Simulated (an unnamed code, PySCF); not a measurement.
Spin gap between two states, R1 and P1; the higher of the two is an excited state, each structure at its B3LYP-D3(BJ)/def2-TZVP stationary point, reached from a drawn start (curvature not checked).
R1, C6H4 (SMILES C1=C=CC=CC=1) (charge 0, multiplicity 1, Z-matrix in Å and degrees):
```
C
H 1 1.0835
C 1 1.4010 2 118.97
H 3 1.0835 1 118.97 2 0.00
C 1 1.4069 2 118.59 3 180.00
C 5 1.3790 1 110.33 2 180.00
C 6 1.2414 5 127.24 1 0.00
C 7 1.3790 6 127.24 5 0.00
H 5 1.0804 6 127.16 7 180.00
H 8 1.0804 7 127.16 6 180.00
```
P1, C6H4 (SMILES C1=C=CC=CC=1) (charge 0, multiplicity 3, Z-matrix in Å and degrees):
```
C
H 1 1.0825
C 1 1.3877 2 120.15
H 3 1.0825 1 120.15 2 0.00
C 1 1.4011 2 119.47 3 180.00
C 5 1.3717 1 118.60 2 180.00
H 5 1.0844 6 120.73 1 180.00
C 6 1.3917 5 121.01 7 180.00
C 8 1.3717 6 121.01 5 0.00
H 9 1.0844 8 120.73 6 180.00
```

P less R. No zero-point or thermal terms; singlets are restricted closed shells; open shells are unrestricted.

Cores are frozen in the correlated methods. CBS(a, b) extrapolates the correlation energy as X⁻³ and adds the Hartree–Fock energy of set b.

Programs: unnamed code; PySCF for the D3/D4 terms. No computed number here is a measurement.

Estimate the spin gap that PBE0-D3(BJ)/def2-TZVPP returns for this input.

118 kJ/mol

Estimate the spin gap that CAM-B3LYP-D3(BJ)/def2-TZVPP returns for this input.

126 kJ/mol

What spin gap does MP2/CBS(cc-pVTZ, cc-pVQZ) + ΔCCSD(T)/cc-pVTZ give?

167 kJ/mol

Doubts at one or more of the structures used: a spin-contaminated determinant (MP2/CBS(cc-pVTZ, cc-pVQZ) + ΔCCSD(T)/cc-pVTZ).
